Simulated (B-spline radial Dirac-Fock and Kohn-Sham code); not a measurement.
These are calculated numbers from a radial B-spline solver; the model is relaxed Dirac-Fock hole states (ΔSCF) with Breit and QED corrections and a finite nucleus. Correlation energy is missing from these numbers.

Q: An atom or ion in its tabulated ground configuration has these computed binding energies (the last is its least bound level). Which is it?

```
level  binding energy (eV)
2p1/2              17924.1
2p3/2              15353.6
   3s               5449.1
3d3/2               4034.7
4d3/2               1555.8
4d5/2               1524.0
   4f               1240.1
```

A: At³²⁺: Z = 85 with 53 electrons, [Kr] 4d10 4f7.

Q: An atom or ion in its tabulated ground configuration has these computed binding energies (the last is its least bound level). Which is it?

```csv
level,binding energy (eV)
3p1/2,9530.6
3p3/2,7190.4
3d5/2,6016.5
4p1/2,2728.2
4d5/2,1577.1
4f5/2,1083.9
6d,125.3
```

A: Ds⁹⁺: Z = 110 with 101 electrons, [Rn] 5f14 6d1.

Q: An atom or ion in its tabulated ground configuration has these computed binding energies (the last is its least bound level). Which is it?

```
level  binding energy (eV)
    K             157427.7
   L1              34520.7
   L2              33544.6
   M1              12159.0
   M2              11726.7
   M5               9096.0
 N2,3               5267.6
```

A: Lr⁶⁸⁺: Z = 103 with 35 electrons, [Ar] 3d10 4s2 4p5. The hydrogen-like estimate √(E/Ry) = 107.6 for the K level lies 4.6 above Z (screening lowers it, relativity raises it); the outermost level, at 5267.6 eV, fixes the charge.
